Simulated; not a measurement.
Values are calculated unless marked as measured or tabulated.
Valence configurations of U (all share [Rn]). Code: a radial shooting solver on a logarithmic mesh with Libxc functionals. Model: scalar-relativistic Kohn-Sham, BLYP, spin-unpolarised, spherical densities, finite nucleus; Fermi nuclear charge, rms radius 5.8571 fm. Energies are relative to 5f3 6d1 7s2; eigenvalues in eV.

| valence | E (eV) | e(5f) | e(6d) | e(7p) | e(7s) |
|---|---|---|---|---|---|
| 5f3.5 6d0.5 7s2 | -0.246 | -1.773 | -1.803 | - | -3.896 |
| 5f4 7s2 | -0.034 | -0.620 | - | - | -3.708 |
| 5f3 6d1 7s2 | 0.000 | -3.120 | -2.170 | - | -4.090 |
| 5f3 6d0.5 7s2 7p0.5 | 0.673 | -4.298 | -3.008 | -1.430 | -4.726 |
| 5f3 7s2 7p1 | 1.585 | -5.509 | - | -1.781 | -5.339 |
| 5f3 6d2 7s1 | 1.996 | -2.369 | -1.755 | - | -3.823 |
| 5f2 6d2 7s2 | 2.098 | -6.126 | -2.928 | - | -4.435 |
| 5f3 6d1 7s1 7p1 | 3.187 | -4.485 | -3.260 | -1.641 | -4.974 |
| 5f2 6d1 7s2 7p1 | 4.418 | -8.686 | -4.736 | -1.885 | -5.728 |
| 5f2 6d2 7s1 7p1 | 5.551 | -7.502 | -4.051 | -1.727 | -5.325 |

NIST lists [Rn] 5f3 6d1 7s2 as the ground configuration; this level of theory puts 5f3.5 6d0.5 7s2 lower, by 0.246 eV. The energies are those of spherical spin-averaged densities, not of single terms.

Timing: 10 timed runs behind this needed 0.22 to 0.34 s of wall time each (median 0.24 s), on one thread (processor not recorded).
